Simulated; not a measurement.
C11H10O3Ti⁺, that is TiCp2(CO3) with one electron fewer, relaxed as a doublet with UKS r2SCAN-D4/def2-SVP, starting from the r2SCAN-D4/def2-SVP geometry of the neutral singlet. Force threshold 0.03 eV/Å.

Start:

```tsv
atom	x (Å)	y (Å)	z (Å)
Ti1	0.1453	0.1771	-0.1524
C2	0.0888	-0.8763	2.0136
C3	0.3863	0.4956	2.2042
C4	1.6522	0.7573	1.6088
C5	2.1194	-0.4413	1.0267
C6	1.1433	-1.4527	1.2564
H7	-0.8068	-1.3917	2.3600
H8	-0.2455	1.2299	2.7075
H9	2.1330	1.7324	1.5437
H10	3.0272	-0.5525	0.4350
H11	1.2031	-2.4895	0.9205
C12	-1.5616	-1.4566	-0.4631
C13	-1.0463	-1.1523	-1.7469
C14	-1.3479	0.2040	-2.0323
C15	-2.0418	0.7439	-0.9248
C16	-2.1699	-0.2766	0.0546
H17	-1.4910	-2.4191	0.0434
H18	-0.4661	-1.8196	-2.3858
H19	-1.0230	0.7562	-2.9141
H20	-2.3513	1.7836	-0.8162
H21	-2.6554	-0.1748	1.0255
O22	0.4801	2.0404	-0.5419
C23	1.3753	1.7157	-1.4928
O24	1.9946	2.4929	-2.1721
O25	1.4578	0.3740	-1.5574
```

```tsv
step	energy (eV)	largest force component (eV/Å)	SCF passes
1	-40796.0223	1.026	49
2	-40796.0957	0.511	39
3	-40796.1167	0.299	38
4	-40796.1211	0.201	39
5	-40796.1213	0.131	37
6	-40796.1226	0.119	36
7	-40796.1235	0.022	32
```

Force components are those of the run's own axes.

End:

Cartesian coordinates in Å:
```
Ti 0.172 0.220 -0.186
C 0.069 -0.879 1.971
C 0.361 0.496 2.177
C 1.627 0.760 1.601
C 2.105 -0.455 0.990
C 1.137 -1.457 1.205
H -0.795 -1.415 2.366
H -0.264 1.218 2.704
H 2.147 1.720 1.606
H 3.045 -0.567 0.449
H 1.206 -2.497 0.881
C -1.549 -1.457 -0.429
C -1.017 -1.178 -1.704
C -1.325 0.178 -2.018
C -2.019 0.751 -0.902
C -2.162 -0.249 0.077
H -1.538 -2.425 0.073
H -0.461 -1.865 -2.344
H -1.066 0.695 -2.945
H -2.355 1.787 -0.831
H -2.685 -0.148 1.029
O 0.499 2.069 -0.531
C 1.391 1.755 -1.496
O 2.013 2.535 -2.161
O 1.462 0.408 -1.580
```

By distances, no bond broke or formed. The bond that changes most is Ti1–C14, from 2.40 to 2.37 Å (atoms count from 1).

No frequencies were taken in this run, so the end may be a saddle point.

It took 31 s on 2 threads of AMD EPYC 7R13 on a shared host and a share (18 GiB) of an NVIDIA H100 80GB HBM3, peak host memory 1 GiB.
